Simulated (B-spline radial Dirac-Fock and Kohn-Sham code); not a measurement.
# What relativity does to the binding energies of Ac

System: atomic actinium, configuration [Rn] 6d1 7s2.

Both columns are ΔSCF binding energies of the configuration average from a radial atomic solver: non-relativistic Hartree-Fock with a point nucleus, and Dirac-Fock with a finite nucleus and the Coulomb interaction alone, averaged over the two j levels with weights 2j+1.

| shell | Hartree-Fock (eV) | Dirac-Fock (eV) | shift (eV) | shift (%) |
| --- | --- | --- | --- | --- |
| 1s | 94327.4 | 107414.1 | +13086.69 | +13.87 |
| 2s | 16365.5 | 19948.4 | +3582.89 | +21.89 |
| 2p | 15787.7 | 17012.0 | +1224.32 | +7.75 |
| 3s | 4123.1 | 5035.3 | +912.15 | +22.12 |
| 3p | 3843.4 | 4189.0 | +345.60 | +8.99 |
| 3d | 3326.5 | 3294.0 | -32.48 | -0.98 |
| 4s | 1048.0 | 1287.8 | +239.72 | +22.87 |
| 4p | 919.7 | 1003.5 | +83.80 | +9.11 |
| 4d | 682.6 | 667.4 | -15.22 | -2.23 |
| 4f | 354.3 | 318.5 | -35.79 | -10.10 |
| 5s | 235.4 | 286.9 | +51.42 | +21.84 |
| 5p | 184.9 | 197.6 | +12.62 | +6.82 |
| 5d | 96.27 | 87.83 | -8.43 | -8.76 |
| 6s | 39.99 | 48.21 | +8.22 | +20.55 |
| 6p | 24.10 | 24.57 | +0.47 | +1.95 |
| 6d | 6.06 | 4.25 | -1.80 | -29.77 |
| 7s | 4.22 | 4.95 | +0.73 | +17.29 |

Relativity binds 1s, 2s, 2p, 3s, 3p, 4s, 4p, 5s, 5p, 6s, 6p, 7s more strongly, among those listed most of all 4s in relative terms, and 3d, 4d, 4f, 5d, 6d more weakly, because the contracted s and p shells screen the nucleus better.

Values without a named source are computed, but for edge energies of neutral atoms, which are taken from tables.
